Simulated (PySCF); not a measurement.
Cartesian coordinates in Å; atom numbers follow the order of the lines, from 1:
```xyz
23

In    1.7451    0.0548    1.6085
C     0.8799    0.0659    3.5749
H    -0.0571    0.6403    3.5455
H     1.5523    0.5106    4.3216
H     0.6496   -0.9670    3.8754
C     3.6720    0.0614    0.6596
H     3.6652   -0.6730   -0.1587
H     4.4805   -0.1872    1.3608
H     3.8615    1.0582    0.2351
O     0.4476    1.3235    0.3651
C    -0.3916    0.7352   -0.3892
C    -1.2564    1.5232   -1.1810
C    -2.2545    1.1783   -2.0829
C    -2.7056   -0.0782   -2.4807
C    -2.2247   -1.3070   -2.0338
C    -1.2197   -1.5913   -1.1187
C    -0.3757   -0.7515   -0.3583
O     0.4738   -1.2890    0.4216
H    -1.0809    2.5924   -1.0317
H    -2.7605    2.0301   -2.5488
H    -3.5152   -0.1024   -3.2142
H    -2.7094   -2.1886   -2.4655
H    -1.0188   -2.6490   -0.9262
```

Computed data (PySCF 2.14): σ from GIAO-KT2/pcSseg-1 (def2-TZVP on In), structure optimised with PBE0-D3(BJ)/def2-SVP. A single conformation, fast rotation and ring inversion assumed for equivalent nuclei, isolated molecule, scalar relativity only through the core potential.

Referencing at the same level of theory: 13C (σ = 183.22 ppm) and 1H (σ = 31.18 ppm) against TMS; H2O for 17O (σ = 330.66 ppm).

| atoms | nucleus | count | δ (ppm) |
| --- | --- | --- | --- |
| H3/H4/H5/H7/H8/H9 | 1H | 6 | 0.07 |
| H21 | 1H | 1 | 6.58 |
| C2/C6 | 13C | 2 | ? |
| C11/C17 | 13C | 2 | 169.7 |
| C13/C15 | 13C | 2 | 130.8 |
| C14 | 13C | 1 | ? |
| O10/O18 | 17O | 2 | 315.4 |
| C12/C16 | 13C | 2 | ? |
| H19/H23 | 1H | 2 | 7.08 |
| H20/H22 | 1H | 2 | 6.94 |

Problem. Complete the table.

Solution. 
- C14: 120.4 ppm, carbon bonded to 2 C, H
- C12/C16: 119.9 ppm, carbon bonded to 2 C, H
- C2/C6: -5.9 ppm, carbon bonded to In, 3 H

In is described by an effective core potential, so it has no shielding of its own here; spin–orbit effects on the atoms bonded to it, which can be large, are absent, and the values of these neighbours are rough. Shifts are as computed, not scaled to solution data. Of 1309 compounds with measured shifts, 239 miss one by over three times the rms of a fit or turn the order of signals round; such compounds aren't used in these exercises. Unscaled 17O shifts of doubly bonded oxygen tend to come out too high, by tens of ppm or more. Experimental scales use liquid or dissolved standards, which lie at an offset from isolated H2O (liquid H2O: subtract about 36 ppm).

Timing: the KT2/pcSseg-1 In:def2-TZVP NMR shielding run behind this (23 atoms in its input) took 42 s on 2 threads of AMD EPYC 9R45, with a peak memory of 2.2 GiB. The host was shared with other jobs.
